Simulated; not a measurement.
Reactions of C2H6BFSe, SMILES `C[Se]B(C)F`.

Program: an electronic-structure code. Geometries: PBE0-D4/def2-TZVP. ΔE: electronic, gas phase. CCSD(T)/CBS is the MP2 limit (def2-TZVPP, def2-QZVPP) plus CCSD(T) − MP2 in def2-TZVPP, frozen cores. This one scheme is used for every species. def2 core potentials past Kr. For As, Ga, In, Se, Sn outer-core shells are correlated without core-valence functions, which leaves a few kJ/mol of doubt a bond. Scalar relativity is left out up to krypton. One conformer a species, not always the lowest.

(1) Order these by ΔE at CCSD(T)/CBS, lowest first. (An estimate is asked.)
A. `C[Se]B(C)F` + `[AsH3]` → `C[Se][AsH2]` + `CBF`
B. `C[Se]B(C)F` + `[CH3][GaH][Cl]` → `CB(C)F` + `C[Se][GaH][Cl]`
C. `C[Se]B(C)F` + `[SiH3]P` → `C[Se]P` + `CB(F)[SiH3]`
D. `C[Se]B(C)F` + `CC(N)S` → `CSC(C)N` + `CB(F)[SeH]`
E. `C[Se]B(C)F` + `CC[O][In]([F])[F]` → `CCOB(C)F` + `C[Se][In]([F])[F]`
F. `C[Se]B(C)F` + `O[SiH2][SnH2][Cl]` → `C[Se][SnH2][Cl]` + `CB(F)[SiH2]O`

Largest T1 diagnostic: 0.017, for `CC[O][In]([F])[F]`.

Results:

(1) E (-173.0 kJ/mol), B (-52.0 kJ/mol), D (-12.7 kJ/mol), A (+37.6 kJ/mol), F (+49.4 kJ/mol), C (+97.8 kJ/mol).

Wall-clock times of runs on species here: PBE0-D4/def2-TZVP vibrational analysis (15 runs), 4.7 s to 5.4 min each. They ran on 2 to 4 threads of various AMD EPYC, Arm Neoverse and Intel Xeon processors (where recorded), plus one NVIDIA H100 GPU for one of the runs. Some shared hosts and GPUs; development build.
